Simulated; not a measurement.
Consider the ligand exchange at the Si–S bond: `[OH][GaH][S][SiH3]` + `NC(O)(F)F` → `OC(F)(F)N[SiH3]` + `[OH][GaH][SH]`.

Gas-phase electronic energies from the program, PBE0-D4/def2-TZVP geometries. CCSD(T)/CBS adds triple-zeta CCSD(T) − MP2 to the extrapolated MP2 energy (def2 sets, frozen cores). Functionals use def2-TZVPP. For Ga outer-core shells are correlated without core-valence functions, which leaves a few kJ/mol of doubt a bond. Scalar relativity is left out up to krypton. Each species was taken in one conformer, which may not be the lowest.

| level | ΔE (kcal/mol) |
| --- | --- |
| r2SCAN-D4 | 4.0 |
| MP2/def2-TZVPP | 3.8 |
| MP2/def2-QZVPP | 4.0 |
| CCSD/CBS(def2) | 3.5 |

**Question.** What does CCSD(T)/CBS give? (An estimate is asked.)

**Answer.** The program gave: +3.9 kcal/mol. The listed levels differ from it by 0.1, -0.1, 0.1, -0.4 kcal/mol.

Largest T1 diagnostic among the species: 0.014.

In def2-TZVPP, CCSD(T) changes the Hartree–Fock value by +1.0 kcal/mol (the triples alone add +0.4 kcal/mol) and MP2 changes it by +1.5 kcal/mol. The D4 term adds +0.9 kcal/mol with B3LYP and +0.4 kcal/mol with PBE0; it sums over pairs of atoms, weighted by their polarisabilities, and B3LYP, whose exchange is more repulsive, gets the larger term.

CCSD(T)/CBS has its own doubt, a few kJ/mol and more with outer-core shells, so smaller differences from it don't rank the levels.

B3LYP here is the variant with VWN-RPA as its local correlation; programs differ in this.

Wall times of runs on species here (6 to 11 atoms): PBE0-D4/def2-TZVPP single point (4 runs), 1.8 to 4 s each; MP2/def2-QZVPP single point (4 runs), 10 to 26 s each; PBE0-D4/def2-TZVP relaxation (4 runs), 16 to 35 s each; CCSD(T)/def2-TZVPP single point (4 runs), 23 s to 2.5 min each. They ran on 2 to 4 threads of Arm Neoverse V1 or Intel Xeon Platinum 8559C (where recorded). Some hosts were shared with other jobs. The program was a development build.
